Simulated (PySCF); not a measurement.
Al(H)(OH)2(OH2) (AlH5O3), SMILES O.[AlH]([OH])[OH] (of its parts, which are bonded in the computed structure), neutral, multiplicity 1.

Geometry optimised at B3LYP-D3(BJ)/def2-SVP. The values are those of a single conformer.

The numbers are results of PySCF 2.14.0 with TDA-ωB97X/def2-SVPD, not measurements.

Vertical excitations.  State labels are in the subgroup Cs.

```csv
state,symmetry,energy (eV),λ (nm),f,main pairs
S1,A",7.55,164,0.013,HOMO−1→LUMO 67 %
S2,A',7.64,162,0.144,"HOMO→LUMO 50 %, HOMO→LUMO+1 25 %, HOMO→LUMO+3 8 %"
S3,A',7.92,157,0.012,"HOMO→LUMO+1 36 %, HOMO−2→LUMO 22 %, HOMO−1→LUMO+2 21 %"
S4,A",8.11,153,0.100,"HOMO→LUMO+2 39 %, HOMO−3→LUMO 38 %, HOMO−1→LUMO 6 %"
S5,A',8.26,150,0.190,"HOMO→LUMO 26 %, HOMO→LUMO+1 21 %, HOMO−2→LUMO 18 %, HOMO−1→LUMO+2 16 %"
S6,A",8.53,145,0.004,HOMO−1→LUMO+1 76 %
S7,A",8.80,141,0.106,"HOMO→LUMO+2 34 %, HOMO−3→LUMO 26 %, HOMO→LUMO+5 11 %, HOMO−3→LUMO+1 10 %"
S8,A',9.06,137,0.182,HOMO→LUMO+3 66 %
S9,A',9.11,136,0.193,"HOMO−2→LUMO+1 36 %, HOMO−3→LUMO+2 11 %, HOMO→LUMO+4 9 %, HOMO−2→LUMO 8 %"
S10,A",9.28,134,0.031,"HOMO−3→LUMO+1 25 %, HOMO−2→LUMO+2 24 %, HOMO−1→LUMO+3 14 %, HOMO−1→LUMO+4 10 %"
T1,A',7.13,174,0,"HOMO→LUMO 44 %, HOMO→LUMO+1 29 %, HOMO→LUMO+3 10 %"
T2,A",7.32,169,0,"HOMO−1→LUMO 62 %, HOMO−2→LUMO+2 10 %"
T3,A',7.61,163,0,"HOMO→LUMO+1 31 %, HOMO→LUMO 16 %, HOMO−1→LUMO+2 15 %, HOMO−2→LUMO 12 %"
T4,A",7.82,159,0,"HOMO→LUMO+2 48 %, HOMO−3→LUMO 27 %"
```
Triplets are in the Tamm–Dancoff approximation.
